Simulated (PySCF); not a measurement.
# Mayer bond orders and bond lengths

Compound: C₆H₁₂NP.
Atom-mapped SMILES: `[CH3:1][C:2]([CH3:3])([CH3:4])[PH:5][CH2:6][C:7]#[N:8]` (hydrogens: H9, H10, H11 on C1; H12, H13, H14 on C3; H15, H16, H17 on C4; H18 on P5; H19, H20 on C6)

Structure used (GFN2-xTB), in Å, numbered top down from 1:
```xyz
20
C6H12NP angstrom
C     -0.620   -0.644    1.332
C     -0.680    0.101    0.001
C     -2.038    0.798   -0.132
C     -0.488   -0.873   -1.161
P      0.595    1.505   -0.106
C      2.200    0.629   -0.560
C      2.551   -0.457    0.300
N      2.823   -1.320    1.001
H     -1.384   -1.421    1.349
H      0.346   -1.118    1.484
H     -0.808    0.035    2.163
H     -2.847    0.072   -0.073
H     -2.110    1.320   -1.085
H     -2.172    1.527    0.666
H     -0.430   -0.340   -2.111
H     -1.333   -1.558   -1.210
H      0.415   -1.466   -1.029
H      0.871    1.540    1.269
H      2.982    1.395   -0.507
H      2.122    0.285   -1.595
```

Bond orders from the PBE0/pcSseg-1 density (PySCF). Isolated species at its GFN2-xTB geometry (one conformer only).

**Question.** How far do the computed orders between heavy atoms stray from the drawn ones?

**Answer.** The largest departure is 0.073, at C2–P5 (drawn single, 0.927).

**Question.** Set the Mayer orders of the bonds between heavy atoms beside their lengths.

**Answer.** 
```csv
bond,drawn as,length (Å),Mayer order
C1–C2,single,1.527,0.998
C2–C3,single,1.533,1.005
C2–C4,single,1.528,0.991
C2–P5,single,1.899,0.927
P5–C6,single,1.884,0.936
C6–C7,single,1.429,1.012
C7–N8,triple,1.145,2.980
```

Bonds between the same two heavy elements. C–C: lowest C2–C4 (0.991, 1.528 Å), highest C6–C7 (1.012, 1.429 Å). C–P: all 2 within 0.02 of one another (0.927 to 0.936).

**Question.** And the bonds to hydrogen?

**Answer.** C–H: 0.91 to 0.96 (11 bonds); H–P: 0.93 (1 bond).

**Question.** Sum the orders of all bonds at each heavy atom with more than one neighbour and set the sums beside the valence in the SMILES.

**Answer.** C1 3.862 (drawn 4), C2 3.921 (drawn 4), C3 3.885 (drawn 4), C4 3.868 (drawn 4), P5 2.797 (drawn 3), C6 3.778 (drawn 4), C7 3.992 (drawn 4). Orders between atoms that aren't bonded are not in these sums.

Mayer orders depend on the basis set.

The run behind these numbers computed NMR shieldings as well. The run took 36 s of wall time (with the writing of density and orbital grids) on one thread, Arm Neoverse V2 (aarch64) (shared host), and the process peaked at 0.92 GiB of memory.
